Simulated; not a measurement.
Computed order of ionisation of roentgenium. At each step one electron was removed from each of the four highest sub-shells of the ion before, moves of one valence electron (up to charge 6) and the configuration listed by NIST were tried, and the lowest configuration was kept. Method: scalar-relativistic Kohn-Sham, PBEsol, spin-polarised, spherical densities, finite nucleus; Fermi nuclear charge, rms radius of each element as measured or else 0.836 A^(1/3) + 0.57 fm; computed with a radial shooting solver on a logarithmic mesh with Libxc functionals. Open shells are filled with parallel spins first.

species  lowest configuration found  margin to the next tried (eV)  IE (eV)
Rg                [Rn] 5f14 6d9 7s2                          1.716   11.897
Rg+               [Rn] 5f14 6d8 7s2                          0.634   21.522
Rg2+              [Rn] 5f14 6d8 7s1                          0.676   31.942
Rg3+              [Rn] 5f14 6d7 7s1                          0.108   43.028
Rg4+                  [Rn] 5f14 6d7                          0.730   55.358
Rg5+                  [Rn] 5f14 6d6                          1.555   68.323
Rg6+                  [Rn] 5f14 6d5                          7.315   86.335
Rg7+                  [Rn] 5f14 6d4                         53.147   100.91
Rg8+                  [Rn] 5f14 6d3                         55.011   115.89
Rg9+                  [Rn] 5f14 6d2                         57.009   131.21
Rg10+                 [Rn] 5f14 6d1                         59.166   146.81
Rg11+                     [Rn] 5f14                         61.515   226.71
Rg12+                 [Hg] 5f14 6p5                         19.072   246.14
Rg13+                 [Hg] 5f14 6p4                         21.991   265.69

Open shells are spherical and high-spin; term and fine-structure splittings are not resolved. Spin-orbit splitting is averaged out at the scalar-relativistic level.

Time and hardware: 15 timed runs behind this needed 0.31 to 0.4 s of wall time each (median 0.35 s), on one thread (processor not recorded).
